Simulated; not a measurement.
Species: Cu XIV. Configuration: [Ne] 3s2 3p3.75 3d0.25 (fractional occupations, a model configuration). All-electron calculation, scalar-relativistic Kohn-Sham, LDA (Slater exchange, Perdew-Wang correlation), spin-unpolarised, spherical densities, point nucleus. Program: a radial shooting solver on a logarithmic mesh with Libxc functionals.

Unscreened Slater integrals over Kohn-Sham orbitals (hartree). Empty in this configuration: 4s.

integral,value
"F0(3d,3d)",1.5735
"F2(3d,3d)",0.80076
"F4(3d,3d)",0.51497
"F0(3d,3p)",1.5012
"F2(3d,3p)",0.73550
"G1(3d,3p)",0.83496
"G3(3d,3p)",0.54363
"F0(3d,3s)",1.4944
"G2(3d,3s)",0.64020
"F0(3d,2p)",2.0304
"F2(3d,2p)",0.53661
"G1(3d,2p)",0.46263
"G3(3d,2p)",0.26506
"F0(3d,4s)",0.89557
"G2(3d,4s)",0.089633
"F0(3p,3p)",1.4593
"F2(3p,3p)",0.73952
"F0(3p,3s)",1.4519
"G1(3p,3s)",0.95755
"F0(3p,2p)",1.9471
"F2(3p,2p)",0.45360
"G0(3p,2p)",0.18224
"G2(3p,2p)",0.19539
"F0(3p,4s)",0.88499
"G1(3p,4s)",0.090971
"F0(3s,3s)",1.4470
"F0(3s,2p)",1.9044
"G1(3s,2p)",0.18234
"F0(3s,4s)",0.88334
"G0(3s,4s)",0.068308
"F0(2p,2p)",4.4475
"F2(2p,2p)",2.1012
"F0(2p,4s)",1.0126
"G1(2p,4s)",0.051334
"F0(4s,4s)",0.71755

Derived for the open shells (J is the average intra-shell exchange parameter used in DFT+U). 3p: J = F2/5 = 0.1479 hartree. 3d: Racah B = F2/49 - 5 F4/441 = 0.01050 hartree, C = 35 F4/441 = 0.04087 hartree, C/B = 3.89, F4/F2 = 0.643, J = (F2 + F4)/14 = 0.09398 hartree.

Cost: the run behind this needed 0.08 s (wall time) on one thread (processor not recorded).
